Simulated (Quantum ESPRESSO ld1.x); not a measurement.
ld1.x (Quantum ESPRESSO 7.5) input

```
 &input
    atom='U',
    iswitch=1,
    rel=1,
    lsd=1,
    dft='PZ',
    config='[Kr] 4d10 4f10',
    verbosity='high',
    prefix='ld1',
    max_out_wfc=37,
    file_charge='ld1.rho',
 /
```

It prints, in part:

```
     Program LD1 v.7.5 starts

     --------------------------- All-electron run ----------------------------

     scalar relativistic calculation

     atomic number is 92.00
     dft =PZ   lsd =1 sic =0 latt =0  beta=0.20 tr2=1.0E-14
     Exchange-correlation= PZ
                           (   1   1   0   0   0   0   0)
     mesh =2141 r(mesh) =  99.30654 a.u. xmin = -8.00 dx = 0.00800
     1 Ry =  13.60569312 eV, c = 137.03599908

     n l     nl                  e(Ry)          e(Ha)          e(eV)
     1 0     1S 1( 1.00)   -8621.204227968   -4310.602113984-117297.4590764
     2 0     2S 1( 1.00)   -1687.122840215    -843.561420107 -22954.4756248
     2 1     2P 1( 3.00)   -1416.979792418    -708.489896209 -19278.9922171
     3 0     3S 1( 1.00)    -493.491338599    -246.745669299  -6714.2917118
     3 1     3P 1( 3.00)    -418.426371749    -209.213185875  -5692.9808086
     4 0     4S 1( 1.00)    -188.292959573     -94.146479787  -2561.8562252
     4 1     4P 1( 3.00)    -162.926632301     -81.463316151  -2216.7297607
     3 2     3D 1( 5.00)    -353.781049660    -176.890524830  -4813.4363944
     4 2     4D 1( 5.00)    -137.956699367     -68.978349684  -1876.9965159
     4 3     4F 1( 7.00)    -112.387661687     -56.193830844  -1529.1120357
     1 0     1S 2( 1.00)   -8621.205266648   -4310.602633324-117297.4732083
     2 0     2S 2( 1.00)   -1687.097743126    -843.548871563 -22954.1341615
     2 1     2P 2( 3.00)   -1416.957540913    -708.478770457 -19278.6894700
     3 0     3S 2( 1.00)    -493.090277261    -246.545138630  -6708.8349943
     3 1     3P 2( 3.00)    -418.005861086    -209.002930543  -5687.2594696
     4 0     4S 2( 1.00)    -187.729642174     -93.864821087  -2554.1919015
     4 1     4P 2( 3.00)    -162.401074643     -81.200537321  -2209.5791844
     3 2     3D 2( 5.00)    -353.446680646    -176.723340323  -4808.8870722
     4 2     4D 2( 5.00)    -137.439848296     -68.719924148  -1869.9643988
     4 3     4F 2( 3.00)    -111.799384132     -55.899692066  -1521.1081118

     final scf error:  6.5E-15 reached in  27 iterations

     Etot =  -54564.871173 Ry,  -27282.435586 Ha, -742392.892474 eV
     Total magnetization:    4.00 Bohr mag.

     Ekin =   64452.613323 Ry,   32226.306661 Ha,  876922.477845 eV
     Encl = -133033.701522 Ry,  -66516.850761 Ha,-1810015.717928 eV
     Eh   =   14831.529664 Ry,    7415.764832 Ha,  201793.241156 eV
     Exc  =    -815.312638 Ry,    -407.656319 Ha,  -11092.893547 eV
```

Run on one thread of a shared host, so times are rough (Intel(R) Xeon(R) Processor @ 2.60GHz): 0.73 s of CPU time, 0.75 s wall, 27 iterations on 2141 mesh points.
